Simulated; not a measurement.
`C#CCS(=O)(=O)c1ccccc1` + `[NH2][SnH3]` → `C#C[NH][SnH3]` + `CS(=O)(=O)c1ccccc1`  (substitution at a C–C bond)

Isolated molecules relaxed with PBE0-D4/def2-TZVP; ΔE leaves out vibrations. CCSD(T)/CBS adds triple-zeta CCSD(T) − MP2 to the extrapolated MP2 energy (def2 sets, frozen cores). DFT in def2-TZVPP. HSE06 is defined as in plane-wave codes. Elements past krypton have def2 core potentials. For Sn outer-core shells are correlated without core-valence functions, which leaves a few kJ/mol of doubt a bond. Each species was taken in one conformer, which may not be the lowest.

```
             level  ΔE (kJ/mol)  difference from CCSD(T)/CBS
         r2SCAN-D4          4.6                         -9.2
           PBE0-D4          3.1                        -10.7
          BHLYP-D4          2.0                        -11.8
            revPBE          0.0                        -13.8
              PBE0         -0.9                        -14.7
           r2SCANh          1.8                        -12.0
             HSE06         -1.0                        -14.8
           LC-ωPBE         -1.3                        -15.1
     CCSD/def2-SVP          4.3                         -9.5
     HF/def2-TZVPP         -5.0                        -18.8
    MP2/def2-TZVPP         18.1                          4.3
   CCSD/def2-TZVPP         11.9                         -1.9
CCSD(T)/def2-TZVPP         14.8                          1.0
     HF/def2-QZVPP         -5.4                        -19.2
    MP2/def2-QZVPP         17.4                          3.6
      HF/CBS(def2)         -5.5                        -19.3
       CCSD(T)/CBS         13.8                            0
```

Largest T1 diagnostic among the species: 0.014.

At CCSD(T), def2-SVP lies −7.0 kJ/mol from the extrapolated value and def2-TZVPP +1.0 kJ/mol. In def2-TZVPP, CCSD(T) changes the Hartree–Fock value by +19.7 kJ/mol (the triples alone add +2.9 kJ/mol) and MP2 changes it by +23.1 kJ/mol.

CCSD(T)/CBS has its own doubt, a few kJ/mol and more with outer-core shells, so smaller differences from it don't rank the levels.

Wall-clock times of runs on species here (7 to 20 atoms): BHLYP-D4/def2-TZVPP single point (4 runs), 2 to 3.9 s each on 2 to 4 threads, plus one NVIDIA H100 GPU for 2 of the runs; r2SCAN-D4/def2-TZVPP single point (4 runs), 3.1 to 6.5 s each on 2 to 4 threads, plus one NVIDIA H100 GPU for 2 of the runs; MP2/def2-QZVPP single point (4 runs), 7.5 to 23 s each on 2 to 4 threads, plus one NVIDIA H100 GPU for 2 of the runs; PBE0-D4/def2-TZVP vibrational analysis (2 runs), 56 s to 2.9 min each on 2 threads. They ran on AMD EPYC 7R13 or Arm Neoverse V1 (where recorded). Some hosts and some GPUs were shared, so the times are rough. The program was a development build.
